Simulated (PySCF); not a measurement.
# Unknowns

Fast rotation and ring inversion assumed for equivalent nuclei, in vacuum, one conformer, non-relativistic. B3LYP/pcJ-1 coupling constants (spin–dipole term left out of most H,H and C,H couplings); GFN2-xTB structure; GIAO PBE0/pcSseg-1 shieldings; PySCF 2.14.0 with density-fitted response routines.

δ = σ(ref) − σ, references computed at the same level: TMS for 1H (31.72 ppm) and 13C (186.93 ppm). Multiplet labels drop J under 1 Hz and among equivalent protons, and merge close values. Unscaled 3J(H,H) run several per cent high. Where no couplings were computed, multiplicities follow the n + 1 count of equivalent neighbours, and m marks all less simple cases (inequivalent or close neighbours, rings, F or P nearby). Vicinal couplings that depend on rotamer populations or ring flexing (ring, CH–CH, X–H and H–F types) are those of the one conformer. One-bond C–F couplings are unscaled and too large by tens of Hz. Shifts are as computed. Against solution values, carbons near 30 ppm lie about +3 ppm off and those near 130 ppm about +5 ppm. Of 1211 compounds with measured shifts, 218 miss one by over three times the rms of a fit or turn the order of signals round; such compounds aren't used in these exercises. OH and NH positions are gas-phase values without hydrogen bonding to other molecules.

Q: C$_{6}$H$_{8}$N$_{2}$O. 1H NMR (600 MHz, computed): δ 10.16 (s, 1H), 10.01 (br s, 1H), 2.47 (s, 3H), 2.47 (s, 3H). 13C{1H} NMR (computed): δ 182.2 (CH), 151.9 (C), 143.0 (C), 127.3 (C), 14.1 (CH3), 9.0 (CH3). Give a structure.

A: `Cc1n[nH]c(C=O)c1C`. The formula gives 4 degrees of unsaturation (1 ring in the answer). 6 carbon signals for 6 carbons: no two carbons are equivalent. Carbon types of the structure: 3 × C, 1 × CH, 2 × CH3, leaving 1 H on heteroatoms. δC 182.2: aldehyde carbonyl carbon; the double bond to the heteroatom, with no lone-pair donor beside it, deshields it most. δC 127.3: substituted aromatic carbon. δH 10.16: hydrogen on an aldehyde carbonyl carbon; the formyl region, downfield of aromatic protons. δH 10.01: hydrogen on a pyrrole-type ring nitrogen; labile proton, position sensitive to the medium.

The shifts were computed for this structure.

Q: C$_{5}$H$_{5}$F$_{3}$. 1H NMR (500 MHz, computed): δ 1.59 (m, 1H), 0.89 (m, 2H), 0.83 (m, 2H). 13C{1H} NMR (computed): δ 167.8 (C, ddd, J = 371.4, 352.9, 48.6 Hz), 138.6 (C, ddd, J = 298.7, 50.9, 13.7 Hz), 10.4 (CH, ddd, J = 18.4, 2.9, 1.9 Hz), 6.1 (CH2). Give a structure.

A: `FC(F)=C(F)C1CC1`. Rings plus π bonds: 2 (1 ring in the answer). 4 carbon signals for 5 carbons: some carbons are equivalent by symmetry or fast rotation. Carbon types of the structure: 2 × C, 1 × CH, 2 × CH2, which accounts for all hydrogens. δC 167.8, 138.6: fully substituted alkene carbon. δC 10.4, 6.1: three-membered-ring carbon; carbons of three-membered rings are unusually shielded. δH 1.59, 0.89, 0.83: hydrogen on a three-membered-ring carbon; cyclopropane-type protons are shielded by the ring.

This is the structure that produced the data.

Wall time of the runs: PBE0/pcSseg-1 NMR shielding (2 runs, 13 to 17 atoms), 13 to 30 s each; B3LYP/pcJ-1 indirect spin-spin coupling (13 atoms), 69 s. They ran on one thread of Intel Xeon Platinum 8488C (where recorded). This isn't a like-for-like benchmark. Some hosts were shared with other jobs.
